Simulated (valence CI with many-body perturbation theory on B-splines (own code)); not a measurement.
# At XLV: what the settings do

Computed by valence CI with perturbative core correlation (CI+MBPT): five valence electrons over a frozen Dirac-Fock core [Kr], radial functions for each j: 6 s, 6 p, 5 d, 5 f, 1 g, with the one-electron correlation potential Σ1 (screened to all orders), the two-electron term Σ2, the three-electron term Σ3, Breit, model QED; selected single and double excitations, second order for the rest, scaled by the run's own slope (own B-spline code, finite nucleus).

No measured spectrum was set against this ion. As an estimate, large intervals hold to a few tenths of a per cent, small ones and those within an open d or f shell to about a per cent. Only levels of the ground parity were solved; by the run's estimate the other parity begins above the list, which can be wrong where configurations are misplaced.

The reference run has the lowest level (4d3/2^4 4d5/2) J=5/2 and an ionisation energy of 2267.92 eV. Its largest variational space holds 10000 state functions.

Levels are named by their leading jj configuration (3d3/2^4 stands for four electrons in 3d with j = 3/2), which in mixed levels can hold well under half, so a name can repeat and another be missing. Letters in brackets count levels of one name in rising energy.

Changed runs:
A. natural orbitals for correlation on → off
B. Breit term on → off; QED terms on → off
C. correlating orbitals by l 3 3 3 3 1 → 3 2 5 4 2
D. Davidson iteration limit 60 → 1 (bad on purpose)

Excitation energies of the reference run in cm⁻¹, and shifts in cm⁻¹:

| Level | Reference | A | B | C | D |
| --- | --- | --- | --- | --- | --- |
| (4d3/2^3 4d5/2^2) J=5/2 [a] | 251970 | -568 | +4603 | +54 | -122 |
| (4d3/2^3 4d5/2^2) J=7/2 [a] | 296663 | -114 | +5318 | +36 | -68 |
| (4d3/2^3 4d5/2^2) J=3/2 [a] | 302622 | +14 | +4338 | -6.2 | -279 |
| (4d3/2^3 4d5/2^2) J=11/2 | 306254 | -242 | +7008 | -30 | -381 |
| (4d3/2^3 4d5/2^2) J=9/2 | 323688 | +53 | +6075 | +31 | -16 |
| (4d3/2^3 4d5/2^2) J=5/2 [b] | 336740 | +321 | +5345 | +28 | +117 |
| (4d3/2^3 4d5/2^2) J=1/2 | 349961 | +440 | +4723 | -7.7 | -824 |
| (4d3/2^3 4d5/2^2) J=7/2 [b] | 352821 | +407 | +5434 | +24 | +58 |
| (4d3/2^3 4d5/2^2) J=3/2 [b] | 418022 | +1157 | +4432 | -58 | -124 |
| (4d3/2^2 4d5/2^3) J=5/2 [a] | 544689 | -604 | +9030 | +70 | -267 |
| (4d3/2^2 4d5/2^3) J=7/2 [a] | 578375 | -371 | +9985 | +59 | -239 |
| (4d3/2^2 4d5/2^3) J=11/2 | 584346 | -542 | +11559 | +9.0 | -258 |
| Ionisation energy (eV) | 2267.92 | -0.17 | +0.95 | +0.012 | -0.17 |

Run D: The Davidson iterations stopped at their limit.

Run times: 5 timed runs behind this (1 unconverged or failed) lasted 45 to 57 s of wall time each (median 52 s), on one thread of Arm Neoverse V2. The hosts were shared with other jobs.
